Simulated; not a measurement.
Reactions of CH$_{3}$FOSSi (`O[Si]1(F)CS1`).

Computed with an electronic-structure code on PBE0-D4/def2-TZVP structures; ΔE is electronic, products minus reactants. CBS: MP2 limit from def2 TZ/QZ plus the TZ coupled-cluster correction, frozen cores. This one scheme is used for every species, atoms too. No spin–orbit coupling; open shells (•) take unrestricted orbitals. Spin–orbit coupling would lower the free atoms: a little for C, F, O, S, Si. def2 core potentials past Kr. For Sb outer-core shells are correlated without core-valence functions, so the limit isn't a true one: a few kJ/mol of doubt a bond, and 10 to 20 or more in all where bonds break to atoms. Each species was taken in one conformer, which may not be the lowest.

(1) Order these by ΔE at CCSD(T)/CBS, lowest first. (Best estimate.)
A. `O[Si]1(F)CS1` → `O[Si@H]1S[C@H]1F`
B. `O[Si]1(F)CS1` → C• + F• + 3 H• + O• + S• + Si•
C. `O[Si]1(F)CS1` + NH₃ → `N[Si]1(F)CS1` + H₂O
D. `O[Si]1(F)CS1` + H₂ → `O[SiH]1CS1` + H–F
E. `O[Si]1(F)CS1` + `[OH][SbH][SiH3]` → `F[Si]1([SiH3])CS1` + `[OH][SbH][OH]`

Largest T1 diagnostic: 0.015, for `[OH][SbH][OH]`.

## Answers

(1) C (+34.4 kJ/mol), E (+95.6 kJ/mol), D (+113.1 kJ/mol), A (+232.0 kJ/mol), B (+3179.7 kJ/mol).

Wall-clock times of runs on species here (2 to 10 atoms): PBE0-D4/def2-TZVP relaxation (11 runs), 0.15 to 47 s each; PBE0-D4/def2-TZVP vibrational analysis (10 runs), 0.15 s to 4.1 min each. They ran on 2 to 4 threads of various AMD EPYC, Arm Neoverse and Intel Xeon processors (where recorded). Some hosts were shared with other jobs. The program was a development build.
